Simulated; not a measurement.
Reactions of `C#C[CH](O)[GeH3]`.

Isolated molecules relaxed with PBE0-D4/def2-TZVP; ΔE leaves out vibrations. CCSD(T)/CBS is the MP2 limit (def2-TZVPP, def2-QZVPP) plus CCSD(T) − MP2 in def2-TZVPP, frozen cores. This one scheme is used for every species, atoms too. Functionals use def2-TZVPP. Open shells (•) are unrestricted, without spin–orbit coupling. Spin–orbit coupling would lower the free atoms: a little for C, O; clearly for Ge. Bonds to Ge are less sure, by a few kJ/mol each and by 10 to 20 or more in all where they break to atoms, as the def2 sets lack core-valence functions. Scalar relativity is left out up to krypton. One conformer a species, not always the lowest.

| reaction | ωB97M-V (kJ/mol) | PBE0-D4 (kJ/mol) | r2SCAN-D4 (kJ/mol) | HF/CBS(def2) (kJ/mol) | CCSD(T)/CBS(def2) (kJ/mol) |
| --- | --- | --- | --- | --- | --- |
| `C#C[CH](O)[GeH3]` + `OC(O)F` → `OC(F)[O][GeH3]` + `C#CCO` | -58 | -49 | -55 | -78 | -54 |
| `C#C[CH](O)[GeH3]` + `OCF` → `C#COCF` + `O[CH2][GeH3]` | 90 | 89 | 91 | 78 | 97 |
| `C#C[CH](O)[GeH3]` + `N[SiH](F)F` → `F[SiH](F)[NH][GeH3]` + `C#CCO` | -32 | -29 | -28 | -53 | -32 |
| `C#C[CH](O)[GeH3]` → 3 C• + Ge• + 6 H• + O• | 4079 | 4088 | 4091 | 2884 | 4088 |
| `C#C[CH](O)[GeH3]` + `C=C[SiH2]S` → `C=C[SiH2][S][GeH3]` + `C#CCO` | -75 | -77 | -73 | -80 | -74 |
| `C#C[CH](O)[GeH3]` → `C#C[O][GeH2][CH3]` | -86 | -85 | -89 | -99 | -81 |
| `C#C[CH](O)[GeH3]` + NH₃ → `N[CH](O)[GeH3]` + `C#C` | 50 | 56 | 56 | 47 | 51 |
| `C#C[CH](O)[GeH3]` + H₂ → `C#CCO` + GeH₄ | -46 | -45 | -41 | -78 | -41 |
| `C#C[CH](O)[GeH3]` + H₂S → `C#CC(O)S` + GeH₄ | 21 | 20 | 19 | 21 | 25 |
| `C#C[CH](O)[GeH3]` → `C=[C]([GeH3])C=O` | -134 | -140 | -142 | -147 | -130 |

Largest T1 diagnostic: 0.014, for `C=[C]([GeH3])C=O`.

Wall-clock times of runs on species here (2 to 13 atoms): PBE0-D4/def2-TZVPP single point (20 runs), 0.05 to 4.7 s each on 2 to 4 threads, plus one NVIDIA H100 GPU for one of the runs; PBE0-D4/def2-TZVP vibrational analysis (14 runs), 0.15 s to 3.6 min each on 2 to 4 threads, plus one NVIDIA H100 GPU for one of the runs. They ran on various AMD EPYC, Arm Neoverse and Intel Xeon processors (where recorded). Some hosts and some GPUs were shared with other jobs. The program was a development build.
